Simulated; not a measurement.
A set of 12 reactions (redistribution), with CCSD(T)/CBS values in kJ/mol:

| reaction | ΔE |
| --- | --- |
| `N[SiH]1OCO1` + `[OH][Ge][F]` → `O[SiH]1OCO1` + `[NH2][Ge][F]` | -15.4 |
| `C#C[Si](F)(F)F` + `CO[SiH2][SiH3]` → `C#C[SiH](F)F` + `FCO[SiH2][SiH3]` | 206.8 |
| `CO[SiH](F)O[SiH2]F` + `[SiH3][N]([SiH3])[GaH2]` → `F[SiH2][N]([SiH3])[GaH2]` + `CO[SiH](F)O[SiH3]` | -0.7 |
| `P[SiH2]CCl` + `[GaH2][GeH3]` → `ClC[SiH2][GeH3]` + `[PH2][GaH2]` | -9.3 |
| `[Cl][InH][GeH3]` + `N=C(Cl)BN` → `[Cl][In]([Cl])[GeH3]` + `N=CBN` | -136.3 |
| `CBC[SiH2]O` + `C=C=[C](F)[SnH3]` → `C=C=C(F)BC` + `O[SiH2][CH2][SnH3]` | -29.3 |
| `BB(C)BCl` + `[SiH3][CH2][GaH2]` → `BB(C)C[SiH3]` + `Cl[BH][GaH2]` | 1.8 |
| `N[SiH](F)[SiH2]O` + `[NH]=[V]([NH2])([OH])[F]` → `O[SiH2][SiH](O)F` + `[NH]=[V]([NH2])([NH2])[F]` | -0.2 |
| `ClC[SiH2][SnH3]` + `[SiH3]/N=[CH]\[GeH3]` → `ClC[SiH2][GeH3]` + `[SiH3]/N=[CH]\[SnH3]` | 12.4 |
| `O[Si]O[SiH3]` + `CC(C)[SiH3]` → `CC(C)[Si]O` + `[SiH3]O[SiH3]` | 68.9 |
| `CB(C=S)CCl` + `CB[SiH3]` → `CB([SiH3])CCl` + `CBC=S` | -4.7 |
| `[CH3][GeH]([NH2])[NH2]` + `B[CH2][GeH2][NH2]` → `[CH3][Ge]([NH2])([NH2])[NH2]` + `B[CH2][GeH3]` | -21.8 |

Calculated with an electronic-structure code (gas phase, PBE0-D4/def2-TZVP geometries, no zero-point term in ΔE). CBS: MP2 limit from def2 TZ/QZ plus the TZ coupled-cluster correction, frozen cores. This one scheme is used for every species. Double bonds are as drawn, so ΔE can hold a change between cis and trans. DFT in def2-TZVPP. B3LYP here is the variant with VWN-RPA as its local correlation; programs differ in this. def2 core potentials past Kr. For Ga, Ge, In, Sn, V outer-core shells are correlated without core-valence functions, which leaves a few kJ/mol of doubt a bond. Scalar relativity is left out up to krypton. One conformer a species, not always the lowest. Close contacts that the SMILES don't draw, and that count in the energies: Cl···B 2.32 Å in `CB([SiH3])CCl`.

(1) Give the mean, mean absolute and largest difference (level minus CCSD(T)/CBS, kJ/mol) for: PBE-D4, r2SCAN-D4, ωB97M-V, B2PLYP, PBE, B3LYP, HF/def2-TZVPP, MP2/def2-TZVPP, SCS-MP2/def2-TZVPP, CCSD/def2-TZVPP, CCSD(T)/def2-TZVPP, MP2/def2-QZVPP, MP2/CBS(def2), CCSD/CBS(def2). (An estimate is asked.)

The largest T1 diagnostic in the set is 0.031, for `[NH]=[V]([NH2])([NH2])[F]` (customary mark 0.02).

CCSD(T)/CBS is a level of theory with its own doubt, and the functionals carry their triple-zeta basis error, so these figures describe this set and don't rank the functionals.

Answers

(1) The program gave:
| level | mean | mean absolute | largest |
| --- | --- | --- | --- |
| PBE-D4 | 1.6 | 7.2 | 23.7 |
| r2SCAN-D4 | 1.6 | 4.2 | 16.1 |
| ωB97M-V | 1.1 | 3.1 | -8.7 |
| B2PLYP | 1.0 | 2.0 | -4.0 |
| PBE | 1.7 | 7.1 | 21.3 |
| B3LYP | 1.4 | 3.5 | -9.2 |
| HF/def2-TZVPP | -0.4 | 5.9 | 25.4 |
| MP2/def2-TZVPP | 0.4 | 1.5 | 3.6 |
| SCS-MP2/def2-TZVPP | 0.4 | 0.9 | 2.9 |
| CCSD/def2-TZVPP | 0.2 | 1.5 | 6.1 |
| CCSD(T)/def2-TZVPP | 0.1 | 1.4 | -3.8 |
| MP2/def2-QZVPP | 0.4 | 1.6 | 6.8 |
| MP2/CBS(def2) | 0.3 | 1.9 | 7.4 |
| CCSD/CBS(def2) | 0.1 | 1.5 | -5.7 |

Wall times of runs on species here (4 to 15 atoms): PBE-D4/def2-TZVPP single point (47 runs), 0.65 to 9.6 s each on 2 to 4 threads, plus one NVIDIA H100 GPU for 4 of the runs; r2SCAN-D4/def2-TZVPP single point (47 runs), 1.1 to 13 s each on 2 to 4 threads, plus one NVIDIA H100 GPU for 4 of the runs; wB97M-V/def2-TZVPP single point (47 runs), 2.3 to 25 s each on 2 to 4 threads, plus one NVIDIA H100 GPU for 4 of the runs; CCSD(T)/def2-QZVPP single point (2 runs), 14 to 17 s each on one NVIDIA H100 GPU, with 2 threads; PBE0-D4/def2-TZVP relaxation (47 runs), 5.5 s to 3.1 min each on 2 to 4 threads, plus one NVIDIA H100 GPU for 4 of the runs; PBE0-D4/def2-TZVP vibrational analysis (32 runs), 16 s to 5.3 min each on 2 to 4 threads. They ran on various AMD EPYC, Arm Neoverse and Intel Xeon processors (where recorded). Some hosts and some GPUs were shared with other jobs. The program was a development build.
